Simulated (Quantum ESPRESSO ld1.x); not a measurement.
Values are calculated unless marked as measured or tabulated.
Task: Am VIII, configuration [Hg] 5f3 6p5 (the NIST ground configuration). Level of theory: Dirac Kohn-Sham, PBEsol, spin-unpolarised, spherical densities, point nucleus; open shells fill j = l - 1/2 first (ld1.x of Quantum ESPRESSO 7.5). Some entries of the table are withheld. Estimate them.

orbital  occ.  eigenvalue (hartree)  <r^2> (bohr^2)  <1/r> (bohr^-1)
1s1/2       2              -4608.21             (1)            130.6
2s1/2       2              -874.145        0.003493            33.24
2p1/2       2              -843.629        0.002392            33.09
2p3/2       4              -678.386        0.003554            23.65
3s1/2       2              -225.645         0.02263            12.03
3p1/2       2              -211.828         0.02028            11.92
3p3/2       4              -173.429         0.02636            9.414
3d3/2       4              -151.930         0.01970            9.319
3d5/2       6              -144.289         0.02130            8.833
4s1/2       2              -61.2404          0.1042            5.161
4p1/2       2              -54.9696          0.1036            5.043
4p3/2       4              -44.7863          0.1304            4.183
4d3/2       4              -34.9197          0.1286            4.007
4d5/2       6              -33.0684          0.1370            3.836
4f5/2       6              -20.0824          0.1280            3.583
4f7/2       8              -19.5861          0.1320            3.519
5s1/2       2              -16.5558          0.4363            2.319
5p1/2       2              -14.0563          0.4698            2.207
5p3/2       4              -11.5211          0.5886            1.887
5d3/2       4              -7.85786          0.7195            1.677
5d5/2       6              -7.47212          0.7664            1.613
6s1/2       2              -5.09043           1.870              (2)
6p1/2       2              -4.27179           2.184              (3)
6p3/2       3              -3.72810           2.709              (4)
5f5/2       3              -3.46434           1.346            1.201
5f7/2       0              -3.40425           1.389            1.180

Result: 
(1) 1s1/2 <r^2> (bohr^2): 0.0002383
(2) 6s1/2 <1/r> (bohr^-1): 1.041
(3) 6p1/2 <1/r> (bohr^-1): 0.9537
(4) 6p3/2 <1/r> (bohr^-1): 0.8357

Cost: the run behind this took 0.92 s of wall time on one thread (processor not recorded).
